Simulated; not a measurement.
Relaxation of C₁₅H₂₄N₃O₃V⁻, that is fac-V(acnac)3 with one electron more with UKS PBE-D4/def2-SVP.

```sh
$ dft run in.yaml --threads 2 --pin off --events-out ev --progress --plain --max-ram 20480MiB --backend cuda --devices 0, --max-vram 18GiB
```

```yaml
crystal:
  periodic: [false, false, false]
  atoms:
    - {symbol: V, position_ang: [0.097789, -0.249640, 0.090646]}
    - {symbol: O, position_ang: [0.171830, -0.393312, 2.050074]}
    - {symbol: C, position_ang: [1.062032, 0.082745, 2.857829]}
    - {symbol: C, position_ang: [0.613873, 0.225514, 4.293635]}
    - {symbol: C, position_ang: [2.368810, 0.422718, 2.481184]}
    - {symbol: C, position_ang: [2.906832, 0.171571, 1.180924]}
    - {symbol: C, position_ang: [4.407610, 0.252126, 1.006840]}
    - {symbol: N, position_ang: [2.136015, -0.179279, 0.163599]}
    - {symbol: H, position_ang: [1.403115, 0.634466, 4.951644]}
    - {symbol: H, position_ang: [-0.277967, 0.884832, 4.336525]}
    - {symbol: H, position_ang: [0.291994, -0.763483, 4.680601]}
    - {symbol: H, position_ang: [3.059101, 0.770890, 3.262188]}
    - {symbol: H, position_ang: [4.822901, 1.137593, 1.528888]}
    - {symbol: H, position_ang: [4.694127, 0.307975, -0.062118]}
    - {symbol: H, position_ang: [4.898085, -0.640850, 1.449674]}
    - {symbol: H, position_ang: [2.663263, -0.434126, -0.681197]}
    - {symbol: O, position_ang: [-1.869676, -0.235315, 0.090900]}
    - {symbol: C, position_ang: [-2.706183, 0.742824, 0.082658]}
    - {symbol: C, position_ang: [-4.165192, 0.346917, 0.061991]}
    - {symbol: C, position_ang: [-2.338242, 2.103874, 0.095045]}
    - {symbol: C, position_ang: [-1.001778, 2.572898, 0.143407]}
    - {symbol: C, position_ang: [-0.749125, 4.064234, 0.205179]}
    - {symbol: N, position_ang: [0.049509, 1.749493, 0.144691]}
    - {symbol: H, position_ang: [-4.846907, 1.217581, 0.039002]}
    - {symbol: H, position_ang: [-4.361789, -0.295116, -0.821669]}
    - {symbol: H, position_ang: [-4.393764, -0.270034, 0.955865]}
    - {symbol: H, position_ang: [-3.141365, 2.853346, 0.090157]}
    - {symbol: H, position_ang: [-1.688534, 4.647573, 0.219798]}
    - {symbol: H, position_ang: [-0.147785, 4.397311, -0.667901]}
    - {symbol: H, position_ang: [-0.167526, 4.320961, 1.116286]}
    - {symbol: H, position_ang: [0.949571, 2.243774, 0.208243]}
    - {symbol: O, position_ang: [0.079025, -2.232447, -0.157699]}
    - {symbol: C, position_ang: [-0.318249, -2.944958, -1.144044]}
    - {symbol: C, position_ang: [-0.526938, -4.414523, -0.854482]}
    - {symbol: C, position_ang: [-0.516397, -2.442447, -2.450117]}
    - {symbol: C, position_ang: [-0.213716, -1.112825, -2.826257]}
    - {symbol: C, position_ang: [-0.295331, -0.729065, -4.288809]}
    - {symbol: N, position_ang: [0.158891, -0.183329, -1.946334]}
    - {symbol: H, position_ang: [-0.814907, -4.993288, -1.751790]}
    - {symbol: H, position_ang: [0.401210, -4.842967, -0.423505]}
    - {symbol: H, position_ang: [-1.314644, -4.526950, -0.081207]}
    - {symbol: H, position_ang: [-0.824234, -3.144230, -3.236616]}
    - {symbol: H, position_ang: [-0.636962, -1.567213, -4.923987]}
    - {symbol: H, position_ang: [0.697656, -0.396626, -4.659607]}
    - {symbol: H, position_ang: [-0.995909, 0.121616, -4.425678]}
    - {symbol: H, position_ang: [0.379893, 0.719180, -2.384458]}
basis:
  gaussian: {orbitals: def2-SVP, fitting: {mean_field: def2-universal-jkfit}}
total_charge: -1
magnetization: {spin_polarized: true, initial_magnetization: 3}
hamiltonian: {xc: pbe, dispersion: d4}
scf: {lower_state_search: "off"}
output: {orbitals: {seedname: orbitals}}
relax: {f_tol: 0.03, max_steps: 70}
```

It took 95 s on 2 threads of AMD EPYC 7R13 on a shared host and a share (18 GiB) of an NVIDIA H100 80GB HBM3.

Positions (Å) and forces (eV/Å) at steps 1, 2, 3, 4, 5 of 21:

```xyz
46
step=1 energy=-52192.1132 eV
V     0.098   -0.250    0.091    0.650   -0.289   -0.583
O     0.172   -0.393    2.050   -0.053    0.243    0.792
C     1.062    0.083    2.858   -0.345   -0.260   -0.332
C     0.614    0.226    4.294   -0.013    0.010    0.044
C     2.369    0.423    2.481    0.312    0.057   -0.070
C     2.907    0.172    1.181    0.074    0.128    0.298
C     4.408    0.252    1.007   -0.023   -0.046    0.097
N     2.136   -0.179    0.164   -0.111   -0.107   -0.373
H     1.403    0.634    4.952    0.041    0.024    0.073
H    -0.278    0.885    4.337   -0.039    0.031    0.035
H     0.292   -0.763    4.681   -0.026   -0.040    0.052
H     3.059    0.771    3.262    0.060    0.052    0.046
H     4.823    1.138    1.529    0.061    0.049    0.026
H     4.694    0.308   -0.062    0.003    0.014   -0.058
H     4.898   -0.641    1.450    0.109   -0.048   -0.005
H     2.663   -0.434   -0.681    0.005    0.128   -0.048
O    -1.870   -0.235    0.091   -0.591   -0.116    0.056
C    -2.706    0.743    0.083    0.301   -0.005   -0.035
C    -4.165    0.347    0.062   -0.027   -0.014   -0.001
C    -2.338    2.104    0.095   -0.236   -0.005   -0.014
C    -1.002    2.573    0.143    0.183    0.015    0.023
C    -0.749    4.064    0.205   -0.020   -0.045    0.002
N     0.050    1.749    0.145    0.072    0.362    0.089
H    -4.847    1.218    0.039   -0.059    0.044   -0.001
H    -4.362   -0.295   -0.822   -0.038   -0.038   -0.036
H    -4.394   -0.270    0.956   -0.045   -0.041    0.035
H    -3.141    2.853    0.090   -0.057    0.060   -0.001
H    -1.689    4.648    0.220   -0.042    0.045   -0.003
H    -0.148    4.397   -0.668    0.050    0.063   -0.036
H    -0.168    4.321    1.116    0.036    0.058    0.038
H     0.950    2.244    0.208   -0.008    0.002    0.000
O     0.079   -2.232   -0.158   -0.156   -0.334    0.477
C    -0.318   -2.945   -1.144    0.071    0.186   -0.471
C    -0.527   -4.415   -0.854   -0.074   -0.007    0.025
C    -0.516   -2.442   -2.450    0.067   -0.405    0.189
C    -0.214   -1.113   -2.826    0.073    0.244   -0.124
C    -0.295   -0.729   -4.289   -0.028   -0.014    0.064
N     0.159   -0.183   -1.946   -0.058    0.139   -0.011
H    -0.815   -4.993   -1.752   -0.021   -0.058   -0.049
H     0.401   -4.843   -0.424    0.043   -0.054    0.024
H    -1.315   -4.527   -0.081   -0.045   -0.062    0.064
H    -0.824   -3.144   -3.237   -0.050   -0.048   -0.065
H    -0.637   -1.567   -4.924   -0.018   -0.040   -0.054
H     0.698   -0.397   -4.660    0.057    0.042   -0.076
H    -0.996    0.122   -4.426   -0.036    0.061   -0.068
H     0.380    0.719   -2.384   -0.050    0.018   -0.037
46
step=2 energy=-52192.2139 eV
V     0.103   -0.266    0.088    0.393   -0.089   -0.339
O     0.151   -0.354    2.077    0.124    0.070    0.536
C     1.068    0.080    2.876   -0.290   -0.057   -0.309
C     0.635    0.232    4.320    0.003    0.006    0.067
C     2.385    0.400    2.494    0.129   -0.056   -0.053
C     2.917    0.176    1.186    0.010    0.098    0.162
C     4.420    0.263    1.014   -0.004    0.027    0.005
N     2.145   -0.147    0.152    0.036   -0.103   -0.369
H     1.441    0.615    4.977    0.007   -0.002    0.020
H    -0.238    0.919    4.376    0.008    0.001    0.004
H     0.284   -0.748    4.711    0.000    0.000    0.015
H     3.080    0.748    3.273    0.026   -0.036    0.018
H     4.841    1.131    1.564    0.021    0.001    0.007
H     4.698    0.361   -0.056    0.011    0.007   -0.003
H     4.926   -0.645    1.415    0.003    0.005   -0.027
H     2.672   -0.292   -0.726   -0.097    0.030    0.231
O    -1.885   -0.245    0.101   -0.453    0.023    0.010
C    -2.709    0.743    0.077    0.274   -0.069    0.043
C    -4.175    0.357    0.052   -0.048    0.000   -0.016
C    -2.336    2.105    0.091   -0.115    0.009   -0.018
C    -0.996    2.575    0.156    0.155   -0.074   -0.019
C    -0.746    4.069    0.212   -0.017    0.000    0.021
N     0.056    1.752    0.167   -0.072    0.281   -0.020
H    -4.852    1.233    0.023   -0.023    0.015   -0.003
H    -4.376   -0.288   -0.830   -0.011   -0.007   -0.013
H    -4.417   -0.256    0.947   -0.003   -0.004    0.009
H    -3.139    2.857    0.077   -0.011    0.014   -0.002
H    -1.687    4.652    0.209   -0.012    0.013   -0.002
H    -0.132    4.404   -0.654    0.012    0.009   -0.009
H    -0.177    4.339    1.129    0.004    0.015    0.010
H     0.956    2.247    0.234   -0.011   -0.008    0.013
O     0.026   -2.269   -0.130   -0.032   -0.243    0.064
C    -0.302   -2.977   -1.153   -0.138    0.258   -0.044
C    -0.559   -4.445   -0.867    0.041   -0.040    0.003
C    -0.453   -2.477   -2.466    0.123   -0.133    0.132
C    -0.194   -1.129   -2.839   -0.025    0.163   -0.013
C    -0.294   -0.744   -4.304   -0.006   -0.016    0.005
N     0.128   -0.182   -1.955    0.003    0.005   -0.036
H    -0.822   -5.022   -1.776    0.000   -0.025   -0.009
H     0.343   -4.896   -0.398   -0.018   -0.026   -0.010
H    -1.380   -4.547   -0.123    0.011    0.018   -0.014
H    -0.754   -3.180   -3.258    0.030   -0.017   -0.022
H    -0.605   -1.595   -4.941    0.002   -0.002   -0.013
H     0.685   -0.372   -4.683   -0.004    0.004   -0.018
H    -1.026    0.081   -4.447   -0.001   -0.004   -0.009
H     0.292    0.736   -2.392   -0.037   -0.062    0.012
46
step=3 energy=-52192.2535 eV
V     0.098   -0.272    0.089    0.074    0.050   -0.113
O     0.131   -0.328    2.114    0.142    0.073    0.181
C     1.072    0.072    2.896   -0.101   -0.110   -0.155
C     0.670    0.224    4.354    0.008    0.030    0.069
C     2.402    0.349    2.505    0.011   -0.010   -0.051
C     2.917    0.167    1.184   -0.024   -0.002    0.065
C     4.419    0.281    0.997    0.061   -0.008   -0.034
N     2.140   -0.143    0.144    0.059   -0.069   -0.151
H     1.500    0.573    5.003   -0.034   -0.016   -0.030
H    -0.177    0.942    4.433    0.047   -0.031   -0.007
H     0.291   -0.747    4.743    0.014    0.027   -0.018
H     3.118    0.649    3.289   -0.048   -0.009   -0.046
H     4.843    1.124    1.586   -0.027   -0.052   -0.029
H     4.681    0.438   -0.073   -0.018   -0.002    0.077
H     4.944   -0.643    1.339   -0.045    0.067   -0.039
H     2.667   -0.257   -0.739   -0.100    0.039    0.215
O    -1.922   -0.240    0.114   -0.189    0.102    0.011
C    -2.727    0.761    0.077    0.174   -0.101   -0.037
C    -4.201    0.394    0.036   -0.058    0.011    0.023
C    -2.347    2.122    0.075   -0.013    0.023   -0.003
C    -1.002    2.590    0.145    0.067   -0.086    0.038
C    -0.755    4.086    0.214   -0.002    0.039   -0.013
N     0.049    1.768    0.163   -0.080    0.089   -0.023
H    -4.870    1.278   -0.007    0.007   -0.010    0.000
H    -4.403   -0.256   -0.843    0.016    0.016    0.006
H    -4.462   -0.211    0.933    0.009    0.015   -0.015
H    -3.146    2.879    0.053    0.016   -0.015   -0.004
H    -1.698    4.669    0.201    0.011   -0.010   -0.001
H    -0.129    4.429   -0.640   -0.011   -0.013    0.017
H    -0.200    4.356    1.141   -0.020   -0.019   -0.010
H     0.947    2.263    0.250   -0.005   -0.006   -0.004
O    -0.031   -2.291   -0.094   -0.091   -0.102   -0.179
C    -0.313   -2.990   -1.140    0.181    0.117    0.062
C    -0.560   -4.467   -0.875   -0.034   -0.041    0.020
C    -0.382   -2.503   -2.466   -0.016    0.067    0.101
C    -0.176   -1.142   -2.840    0.002    0.029    0.037
C    -0.283   -0.768   -4.309    0.016    0.005   -0.044
N     0.100   -0.179   -1.955   -0.010   -0.062   -0.068
H    -0.781   -5.044   -1.797    0.006    0.025    0.041
H     0.325   -4.918   -0.372   -0.045    0.035   -0.033
H    -1.411   -4.582   -0.165    0.050    0.008   -0.047
H    -0.624   -3.220   -3.269    0.019    0.049    0.064
H    -0.557   -1.634   -4.945    0.014    0.037    0.029
H     0.682   -0.357   -4.691   -0.049   -0.018    0.021
H    -1.049    0.028   -4.464    0.037   -0.053    0.022
H     0.210    0.748   -2.393   -0.026   -0.107    0.053
46
step=4 energy=-52192.2644 eV
V     0.083   -0.266    0.091   -0.020    0.019    0.007
O     0.118   -0.325    2.132    0.071    0.000    0.011
C     1.075    0.044    2.904   -0.053    0.048   -0.069
C     0.694    0.204    4.369    0.009   -0.006    0.050
C     2.403    0.312    2.503    0.010   -0.014   -0.007
C     2.905    0.147    1.177   -0.008    0.016    0.002
C     4.404    0.278    0.974    0.055   -0.025   -0.026
N     2.121   -0.155    0.140    0.011    0.002    0.000
H     1.538    0.533    5.009   -0.028   -0.020   -0.028
H    -0.136    0.940    4.459    0.036   -0.028   -0.012
H     0.298   -0.759    4.761    0.008    0.021   -0.005
H     3.126    0.606    3.282   -0.032   -0.020   -0.027
H     4.829    1.105    1.584   -0.023   -0.044   -0.025
H     4.651    0.473   -0.094   -0.021   -0.005    0.068
H     4.940   -0.652    1.276   -0.038    0.060   -0.030
H     2.640   -0.245   -0.744   -0.029   -0.002    0.057
O    -1.953   -0.227    0.114   -0.003    0.044   -0.016
C    -2.745    0.781    0.063    0.049   -0.047    0.060
C    -4.224    0.430    0.026   -0.037    0.008   -0.017
C    -2.356    2.140    0.061    0.010    0.022   -0.006
C    -1.011    2.602    0.143   -0.005   -0.023   -0.032
C    -0.763    4.098    0.216    0.007    0.030    0.004
N     0.037    1.780    0.160   -0.011   -0.023    0.007
H    -4.885    1.319   -0.021    0.010   -0.010   -0.002
H    -4.430   -0.222   -0.851   -0.002    0.008    0.005
H    -4.489   -0.169    0.925    0.014    0.014   -0.013
H    -3.152    2.900    0.030    0.011   -0.012    0.000
H    -1.705    4.682    0.191    0.011   -0.010   -0.001
H    -0.124    4.441   -0.629   -0.009   -0.012    0.017
H    -0.221    4.365    1.151   -0.014   -0.007   -0.009
H     0.936    2.271    0.252   -0.002   -0.004    0.002
O    -0.040   -2.291   -0.076    0.022   -0.040   -0.154
C    -0.269   -2.996   -1.130   -0.143    0.081    0.122
C    -0.535   -4.470   -0.868    0.060   -0.052    0.008
C    -0.333   -2.512   -2.455    0.036    0.049    0.000
C    -0.161   -1.148   -2.833    0.024   -0.033    0.013
C    -0.269   -0.783   -4.303   -0.006    0.019   -0.037
N     0.087   -0.179   -1.949   -0.022   -0.007   -0.045
H    -0.741   -5.047   -1.794    0.016    0.021    0.030
H     0.335   -4.926   -0.345   -0.031    0.002   -0.013
H    -1.402   -4.577   -0.178    0.042    0.027   -0.035
H    -0.551   -3.236   -3.257    0.024    0.035    0.049
H    -0.516   -1.658   -4.937    0.014    0.031    0.029
H     0.684   -0.345   -4.682   -0.040   -0.017    0.023
H    -1.058   -0.011   -4.463    0.033   -0.039    0.010
H     0.165    0.750   -2.384   -0.005   -0.056    0.036
46
step=5 energy=-52192.2716 eV
V     0.062   -0.257    0.094   -0.053    0.006    0.063
O     0.105   -0.317    2.140    0.006   -0.005   -0.058
C     1.072    0.037    2.905    0.007   -0.001    0.022
C     0.711    0.179    4.377   -0.006    0.016    0.011
C     2.400    0.293    2.497    0.006    0.013    0.010
C     2.890    0.136    1.167    0.011    0.018   -0.021
C     4.387    0.264    0.950    0.033   -0.017   -0.011
N     2.096   -0.155    0.135   -0.010    0.010    0.049
H     1.568    0.487    5.011   -0.018   -0.013   -0.019
H    -0.106    0.925    4.487    0.016   -0.018    0.005
H     0.307   -0.784    4.760    0.004    0.008   -0.006
H     3.129    0.576    3.272   -0.007   -0.014   -0.002
H     4.823    1.071    1.577   -0.009   -0.029   -0.016
H     4.622    0.487   -0.114   -0.014   -0.005    0.044
H     4.922   -0.677    1.220   -0.029    0.039   -0.022
H     2.608   -0.238   -0.751    0.014   -0.017   -0.043
O    -1.977   -0.210    0.119    0.063   -0.007    0.008
C    -2.761    0.802    0.063   -0.032    0.011   -0.004
C    -4.244    0.463    0.016   -0.007    0.004    0.001
C    -2.365    2.158    0.053    0.009    0.009    0.004
C    -1.019    2.615    0.139   -0.035    0.021   -0.008
C    -0.766    4.110    0.217    0.011    0.012   -0.001
N     0.025    1.788    0.163    0.024   -0.046   -0.009
H    -4.897    1.357   -0.037    0.007   -0.004    0.000
H    -4.449   -0.189   -0.861   -0.003    0.002    0.001
H    -4.517   -0.131    0.915   -0.001    0.004   -0.006
H    -3.157    2.922    0.017    0.002   -0.004    0.001
H    -1.705    4.697    0.179    0.007   -0.004   -0.003
H    -0.114    4.450   -0.619   -0.002   -0.004    0.013
H    -0.237    4.372    1.160   -0.008    0.001   -0.006
H     0.926    2.276    0.256    0.000   -0.003    0.002
O    -0.058   -2.281   -0.064   -0.011    0.010   -0.054
C    -0.265   -2.991   -1.115    0.002   -0.023    0.075
C    -0.494   -4.473   -0.855    0.000   -0.012    0.007
C    -0.310   -2.515   -2.443    0.007    0.016   -0.051
C    -0.151   -1.153   -2.826   -0.028   -0.023    0.010
C    -0.254   -0.795   -4.297    0.003    0.013   -0.027
N     0.066   -0.178   -1.942   -0.005    0.011   -0.021
H    -0.673   -5.056   -1.782    0.010    0.014    0.017
H     0.379   -4.908   -0.320   -0.013    0.014   -0.007
H    -1.367   -4.598   -0.178    0.020   -0.003   -0.009
H    -0.501   -3.247   -3.243    0.013    0.014    0.021
H    -0.474   -1.678   -4.930    0.013    0.022    0.018
H     0.692   -0.336   -4.668   -0.025   -0.007    0.010
H    -1.059   -0.044   -4.466    0.023   -0.025    0.003
H     0.132    0.751   -2.378    0.006   -0.006    0.009
```

Single mean-field runs in def2-SVP are fitted with def2-universal-jkfit. The highest occupied level of the relaxed charge -1 quartet lies above zero (up to 1.35 eV). By energy differences its removal costs 0.58 eV (each at its own geometry, to the charge 0 triplet, at PBE0-D4/def2-TZVP). The relaxation made no stability test and no search for a lower SCF solution. No other spin state of charge -1 was run. The name describes the triplet; other states may take another shape.
